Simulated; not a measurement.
Np, 93 electrons, occupied as [Rn] 5f4 6d1 7s2 (the NIST ground configuration). Method: scalar-relativistic Kohn-Sham, PBE, spin-polarised, spherical densities, point nucleus; open shells are filled with parallel spins first (spin-orbit coupling, left out, can overturn this in heavy ions); computed with a radial shooting solver on a logarithmic mesh with Libxc functionals.

Local quantities along the radius. ELF = 1/(1 + alpha^2) is the electron localisation function; alpha = (tau - tau_W)/tau_unif compares the Pauli kinetic energy density with that of the uniform gas (summed over spins); s = |grad rho|/(2 (3 pi^2)^(1/3) rho^(4/3)) is the reduced gradient. tau is taken from the large components.

r (bohr)	ELF	alpha	s
0.001416	0.999	0.02476	0.8116
0.001661	0.999	0.02751	0.7650
0.001949	0.999	0.03100	0.7274
0.002288	0.999	0.03552	0.6979
0.002685	0.998	0.04147	0.6762
0.00315	0.998	0.04948	0.6620
0.003697	0.996	0.06051	0.6549
0.004339	0.994	0.07608	0.6550
0.005091	0.990	0.09870	0.6621
0.005975	0.983	0.1325	0.6760
0.007068	0.966	0.1878	0.6969
0.008294	0.931	0.2715	0.7202
0.009733	0.859	0.4044	0.7414
0.01142	0.729	0.6095	0.7493
0.0134	0.554	0.8968	0.7256
0.01573	0.405	1.213	0.6508
0.01846	0.337	1.403	0.5255
0.02166	0.362	1.327	0.3905
0.02542	0.471	1.060	0.3020
0.02983	0.614	0.7936	0.2817
0.03501	0.716	0.6301	0.3143
0.04141	0.744	0.5867	0.3792
0.0486	0.684	0.6803	0.4447
0.05703	0.533	0.9359	0.4753
0.06692	0.382	1.273	0.4180
0.07853	0.361	1.330	0.2853
0.09216	0.490	1.020	0.2038
0.1082	0.650	0.7333	0.2334
0.1269	0.705	0.6470	0.3301
0.1489	0.607	0.8041	0.4341
0.1748	0.387	1.257	0.4410
0.2068	0.315	1.474	0.2593
0.2426	0.495	1.011	0.1522
0.2847	0.681	0.6843	0.2196
0.3341	0.709	0.6402	0.3587
0.3921	0.581	0.8491	0.5042
0.4601	0.363	1.325	0.5432
0.54	0.328	1.431	0.3876
0.6337	0.525	0.9519	0.3031
0.7436	0.645	0.7411	0.3826
0.8727	0.578	0.8549	0.5020
1.024	0.437	1.134	0.5630
1.211	0.395	1.239	0.5317
1.422	0.483	1.034	0.5233
1.668	0.564	0.8791	0.6148
1.958	0.525	0.9516	0.7783
2.297	0.376	1.290	0.9486
2.696	0.241	1.773	1.029
3.164	0.222	1.874	0.9969
3.713	0.324	1.445	1.019
4.357	0.481	1.039	1.237
5.113	0.551	0.9019	1.691
6.048	0.469	1.064	2.492
7.098	0.267	1.658	3.803
8.329	0.082	3.339	6.253
9.775	0.013	8.687	11.21
11.47	0.001	29.38	21.98
13.46	0.000	129.0	47.50

On this mesh the ELF has minima near r = 0.018, 0.079, 0.21, 0.54, 1.2, 3.2 bohr, which separate the shells, and maxima near 0.041 (0.74), 0.13 (0.70), 0.33 (0.71), 0.74 (0.65), 1.7 (0.56), 5.1 (0.55).

Self-consistent cycle (total energy in hartree, residual of the potential): 1: -28766.65186, 1e+01; 2: -28768.25686, 6e+00; 3: -28767.68765, 1e+00; 4: -28767.40776, 2e-01; 5: -28767.41354, 2e-02; 6: -28767.42046, 3e-03; 7: -28767.42060, 1e-03; 8: -28767.42063, 3e-04; 9: -28767.42063, 5e-05; 10: -28767.42063, 1e-05; 11: -28767.42063, 4e-07; 12: -28767.42063, 1e-07; 13: -28767.42063, 5e-08; 14: -28767.42063, 3e-09.

Run time: the run behind this took 5.4 s of wall time on one thread (processor not recorded).
